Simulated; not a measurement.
Excited configurations of Pa20+: one electron is placed in a higher orbital outside [Xe] 4f14 5d2. The ground configuration is [Xe] 4f14 5d3. Method: scalar-relativistic Kohn-Sham, LDA (Slater exchange, Perdew-Wang correlation), spin-unpolarised, spherical densities, point nucleus; computed with a radial shooting solver on a logarithmic mesh with Libxc functionals. Excitation = E - E(ground); binding = E(ion) - E, where the ion is the core of charge +21; n* = 21/sqrt(2 binding) in atomic units. These energies are relativistic, and a one-electron ion of charge +21 with no core already has n* below n in this formula (scalar-relativistic equation, point nucleus: 5f 4.998, 6s 5.990, 6p 5.994, 6d 5.997, 6f 5.998, 7s 6.989, 7p 6.993, 7d 6.997, 7f 6.998). The quantum defect is therefore taken as that value minus n*, so that it holds no relativistic shift of the bare ion.

| outer orbital | excitation (eV) | binding (eV) | quantum defect | eigenvalue (eV) | <r> (bohr) |
|---|---|---|---|---|---|
| 5f | 118.22 | 366.47 | 0.952 | -354.03 | 0.9092 |
| 6s | 106.00 | 378.69 | 2.009 | -369.49 | 1.160 |
| 6p | 150.04 | 334.65 | 1.759 | -326.46 | 1.266 |
| 6d | 200.84 | 283.85 | 1.399 | -276.65 | 1.404 |
| 6f | 253.97 | 230.72 | 0.898 | -224.48 | 1.595 |
| 7s | 245.11 | 239.58 | 1.985 | -234.34 | 1.813 |
| 7p | 267.61 | 217.08 | 1.736 | -212.28 | 1.957 |
| 7d | 294.63 | 190.06 | 1.378 | -185.68 | 2.147 |
| 7f | 323.88 | 160.81 | 0.890 | -156.87 | 2.403 |

The Delta-SCF ionisation energy is 484.69 eV (NIST Atomic Spectra Database: 488 eV, theoretical). Self-interaction in the functional shifts the binding energies and quantum defects, so they are the method's values and not measured ones. Spin polarisation and multiplet splitting are left out, so open shells lie too high by an amount that depends on their filling. Spin-orbit splitting is averaged out at the scalar-relativistic level.

Beside tabulated values, note that spin-unpolarised runs miss the spin-polarisation part of the exchange energy of open shells, and scalar-relativistic runs lack spin-orbit coupling.

Timing: 11 timed runs behind this took 0.14 to 0.16 s of wall time each (median 0.16 s), on one thread (processor not recorded).
